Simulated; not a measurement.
Name a neutral molecule of C, F, O, Si and H with LUMO energy (ωB97M-V/def2-TZVPP) between 1.45 and 1.75 eV and HOMO–LUMO gap (ωB97M-V/def2-TZVPP) between 12.00 and 12.30 eV (PBE0-D4/def2-TZVP geometry).

`F[SiH2]C1CO1` (1.72 eV, 12.17 eV); `F[SiH]1CO1` (1.74 eV, 12.02 eV); `F[C@@H]1CO[Si@H]1F` (1.64 eV, 12.26 eV); `OC(F)[SiH2][SiH3]` (1.74 eV, 12.10 eV); `FC[SiH2]O[SiH3]` (1.59 eV, 12.27 eV). Other molecules can fit too; these were computed, each in one conformer that needn't be the lowest.

Wall time of a run on species here: PBE0-D4/def2-TZVP vibrational analysis, 62 s. It ran on 2 threads of Arm Neoverse V2. Shared host; development build.
